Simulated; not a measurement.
Effect of the nuclear size on neutral lawrencium, [Rn] 5f14 7s2 7p1. Method: Dirac Kohn-Sham, BLYP, spin-unpolarised, spherical densities, finite nucleus; open shells fill j = l - 1/2 first; Fermi nuclear charge, rms radius 5.95 fm; computed with a radial shooting solver on a logarithmic mesh with Libxc functionals. The rms radius is varied about that value; shifts are against it.

rms radius (fm)  total energy shift (eV)  density at nucleus (e/bohr^3)  1s1/2 shift (meV)  2s1/2 shift (meV)  5p1/2 shift (meV)  6s1/2 shift (meV)  6p1/2 shift (meV)  7s1/2 shift (meV)  7p1/2 shift (meV)
4.9237                              -348                      1.813e+07            -129000             -24700              -48.3              -88.5              -2.07              -5.87               1.56
5.6849                             -90.7                      1.628e+07             -33700              -6440              -12.6              -23.0             -0.548              -1.53              0.405
5.9465                                 0                      1.575e+07              0.000              0.000              0.000              0.000              0.000              0.000              0.000
6.22                                95.9                      1.523e+07              35700               6810               13.4               24.3              0.586               1.61             -0.428
7.0585                               397                      1.385e+07             148000              28100               55.6                101               2.46               6.66              -1.77

Slopes of the eigenvalues against <r^2> in GHz/fm^2, as finite differences over the two radii next to the reference (eigenvalue slopes, not the field-shift constants of lines): 1s1/2 2630000, 2s1/2 503000, 5p1/2 987, 6s1/2 1800, 6p1/2 43.0, 7s1/2 119, 7p1/2 -31.6.

Run times: 5 timed runs behind this needed 0.26 to 0.28 s of wall time each (median 0.26 s), on one thread (processor not recorded).
